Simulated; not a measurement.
The nuclear charge of neutral actinium is varied continuously with 89 electrons held in [Rn] 6d1 7s2. All-electron calculation, non-relativistic Kohn-Sham, PBEsol, spin-polarised, spherical densities, point nucleus; open shells are filled with parallel spins first (spin-orbit coupling, left out, can overturn this in heavy ions); relativity is left out, which matters for an element this heavy. Program: a radial shooting solver on a logarithmic mesh with Libxc functionals. By the Hellmann-Feynman theorem dE/dZ = E(electron-nucleus)/Z, the electronic potential at the nucleus.

| Z | E (hartree) | E(electron-nucleus)/Z (hartree) | HOMO | e(HOMO) (eV) | <r> HOMO (bohr) |
|---|---|---|---|---|---|
| 88.8 | -23594.7843 | -630.644 | 7s | -2.254 | 5.146 |
| 88.9 | -23657.8950 | -631.570 | 7s | -2.718 | 5.026 |
| 89 | -23721.0982 | -632.494 | 7s | -3.201 | 4.915 |
| 89.1 | -23784.3938 | -633.418 | 7s | -3.700 | 4.813 |
| 89.2 | -23847.7819 | -634.342 | 7s | -4.216 | 4.717 |
| 89.3 | -23911.2622 | -635.265 | 7s | -4.747 | 4.628 |
| 89.4 | -23974.8348 | -636.187 | 7s | -5.292 | 4.545 |
| 89.5 | -24038.4997 | -637.109 | 7s | -5.852 | 4.467 |
| 89.6 | -24102.2567 | -638.031 | 7s | -6.426 | 4.393 |
| 89.7 | -24166.1059 | -638.952 | 7s | -7.013 | 4.323 |
| 89.8 | -24230.0472 | -639.873 | 7s | -7.614 | 4.257 |
| 89.9 | -24294.0805 | -640.794 | 7s | -8.226 | 4.194 |
| 90 | -24358.2059 | -641.714 | 7s | -8.852 | 4.134 |

The central difference of E at Z = 89 is -632.494 hartree, to compare with the third column; the second derivative is -9.24 hartree.

Time and hardware: 13 timed runs behind this took 0.26 to 0.28 s of wall time each (median 0.27 s), on one thread (processor not recorded).
